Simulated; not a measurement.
C3H6Cd⁻, that is CdMe(vinyl) with one electron more. Total charge -1; doublet. Geometry PBE-D4/def2-SVP, that of the neutral singlet; atoms count from 1.

```
atom   x (Å)   y (Å)   z (Å)
 Cd1  -0.102  -0.516  -0.187
  C2  -1.430  -1.593  -1.440
  H3  -1.425  -1.174  -2.467
  H4  -2.465  -1.543  -1.048
  H5  -1.132  -2.659  -1.499
  C6   1.211   0.571   1.056
  C7   1.127   1.901   1.271
  H8   2.029   0.036   1.577
  H9   0.352   2.538   0.806
 H10   1.835   2.438   1.931
```

In the def2 sets Cd takes a core potential; there is no spin–orbit coupling. The highest occupied level of the charge -1 doublet lies above zero (up to 2.31 eV). By energy differences it is unbound by 0.83 eV (vertical, to the charge 0 singlet, at PBE0-D4/def2-TZVPD) and held by the finite basis.

(1) Estimate the Mulliken populations from the PBE0/def2-TZVPD orbitals of the program.

(2) Where does the spin sit?

(3) And the Mayer bond orders between bonded heavy atoms (over 0.3)?

Results:

(1) 
```csv
atom,charge (e),spin (α − β),d electrons
Cd1,-0.53,0.93,9.90
C2,-0.65,-0.06,–
H3,0.15,-0.02,–
H4,0.15,-0.02,–
H5,0.12,-0.02,–
C6,-0.19,-0.18,–
C7,-0.65,0.43,–
H8,0.28,-0.03,–
H9,0.13,-0.01,–
H10,0.17,-0.03,–
```
Mulliken values and Mayer orders depend strongly on the basis. With diffuse functions, as here, like atoms can get unlike values, and bond orders can come out too low or too high.

(2) Summed by element: Cd 0.93, C 0.19, H -0.12, of 1 unpaired in all. Largest on single atoms: Cd1 0.93, C7 0.43, C6 -0.18.

(3) Cd1–C2 0.57 (2.12 Å); Cd1–C6 0.86 (2.11 Å); C6–C7 1.87 (1.35 Å).
